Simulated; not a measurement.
Results of a calculation; reference values are marked as such.
Ge IV, configuration [Ne] 3s2 3p5 3d10 4s1 4p1 (not the ground configuration). Level of theory: Dirac Kohn-Sham, PBEsol, spin-unpolarised, spherical densities, finite nucleus; open shells fill j = l - 1/2 first; Fermi nuclear charge, rms radius 4.0742 fm (a radial shooting solver on a logarithmic mesh with Libxc functionals).

Unscreened Slater integrals over Kohn-Sham orbitals (hartree). Large and small components are both included. Empty in this configuration: 4p3/2.

\begin{tabular}{lr}
integral & value \\ \hline
F0(4p1/2,4p1/2) & 0.44656 \\
F0(4p1/2,4s1/2) & 0.47380 \\
G1(4p1/2,4s1/2) & 0.32028 \\
F0(4p1/2,3d5/2) & 0.57294 \\
G3(4p1/2,3d5/2) & 0.043640 \\
F0(4p1/2,3d3/2) & 0.57330 \\
G1(4p1/2,3d3/2) & 0.047973 \\
F0(4p1/2,4p3/2) & 0.44388 \\
G2(4p1/2,4p3/2) & 0.23637 \\
F0(4s1/2,4s1/2) & 0.50801 \\
F0(4s1/2,3d5/2) & 0.64100 \\
G2(4s1/2,3d5/2) & 0.064040 \\
F0(4s1/2,3d3/2) & 0.64146 \\
G2(4s1/2,3d3/2) & 0.063344 \\
F0(4s1/2,4p3/2) & 0.47045 \\
G1(4s1/2,4p3/2) & 0.31578 \\
F0(3d5/2,3d5/2) & 1.3234 \\
F2(3d5/2,3d5/2) & 0.62558 \\
F4(3d5/2,3d5/2) & 0.39187 \\
F0(3d5/2,3d3/2) & 1.3273 \\
F2(3d5/2,3d3/2) & 0.62729 \\
G2(3d5/2,3d3/2) & 0.62632 \\
G4(3d5/2,3d3/2) & 0.39234 \\
F0(3d5/2,4p3/2) & 0.56679 \\
F2(3d5/2,4p3/2) & 0.12785 \\
G1(3d5/2,4p3/2) & 0.046768 \\
G3(3d5/2,4p3/2) & 0.042347 \\
F0(3d3/2,3d3/2) & 1.3313 \\
F2(3d3/2,3d3/2) & 0.62904 \\
F0(3d3/2,4p3/2) & 0.56714 \\
F2(3d3/2,4p3/2) & 0.12715 \\
G1(3d3/2,4p3/2) & 0.046281 \\
G3(3d3/2,4p3/2) & 0.041959 \\
F0(4p3/2,4p3/2) & 0.44126 \\
F2(4p3/2,4p3/2) & 0.23516 \\
\end{tabular}

Time and hardware: the run behind this took 0.13 s of wall time on one thread (processor not recorded).
